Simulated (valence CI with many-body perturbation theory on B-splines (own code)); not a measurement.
Missing levels of Es LXXVIII

Method: relativistic CI+MBPT: four valence electrons over a frozen Dirac-Fock core [Ar], radial functions for each j: 7 s, 7 p, 8 d, 6 f, 4 g, 1 h, with the one-electron correlation potential Σ1 (screened to all orders), the two-electron term Σ2, the three-electron term Σ3, Breit, model QED; selected single and double excitations, second order for the rest, scaled by the run's own slope (own B-spline code, finite nucleus).

The last digits are not significant, and no measured levels were compared; by estimate large intervals hold to a few tenths of a per cent, small ones and those within an open d or f shell to about a per cent. Excitations out of the core, of the other parity, are not computed and may begin above about 359 eV (a cautious bound); beyond it only levels of the ground parity were kept, without lifetimes. Only levels of the ground parity were solved; by the run's estimate the other parity begins above the list, which can be wrong where configurations are misplaced.

```tsv
Level	E (eV)
(3d3/2^4) J=0	0.00
(3d3/2^3 3d5/2) J=1	272.79
(3d3/2^3 3d5/2) J=4	287.51
(3d3/2^3 3d5/2) J=2	?
(3d3/2^3 3d5/2) J=3	299.91
(3d3/2^2 3d5/2^2) J=2 [a]	?
(3d3/2^2 3d5/2^2) J=0 [a]	558.27
(3d3/2^2 3d5/2^2) J=4 [a]	560.41
(3d3/2^2 3d5/2^2) J=3 [a]	564.56
(3d3/2^2 3d5/2^2) J=5	566.62
(3d3/2^2 3d5/2^2) J=6	?
(3d3/2^2 3d5/2^2) J=1	578.70
(3d3/2^2 3d5/2^2) J=3 [b]	?
(3d3/2^2 3d5/2^2) J=4 [b]	?
(3d3/2^2 3d5/2^2) J=2 [b]	584.72
(3d3/2^2 3d5/2^2) J=2 [c]	604.03
(3d3/2^2 3d5/2^2) J=4 [c]	611.13
(3d3/2^2 3d5/2^2) J=2 [d]	?
(3d3/2^2 3d5/2^2) J=0 [b]	660.91
```

Levels are named by their leading jj configuration (3d3/2^4 stands for four electrons in 3d with j = 3/2), which in mixed levels can hold well under half, so a name can repeat and another be missing. Letters in brackets count levels of one name in rising energy.

**Question.** The levels stand in rising order. What does the calculation give for the missing energies?

**Answer.** (3d3/2^3 3d5/2) J=2 295.86; (3d3/2^2 3d5/2^2) J=2 [a] 556.54; (3d3/2^2 3d5/2^2) J=6 569.23; (3d3/2^2 3d5/2^2) J=3 [b] 579.62; (3d3/2^2 3d5/2^2) J=4 [b] 580.54; (3d3/2^2 3d5/2^2) J=2 [d] 632.99.

The calculation behind this took 20 s of wall time on one thread of Intel Xeon at 2.3 GHz. The host was shared, so the time is rough.
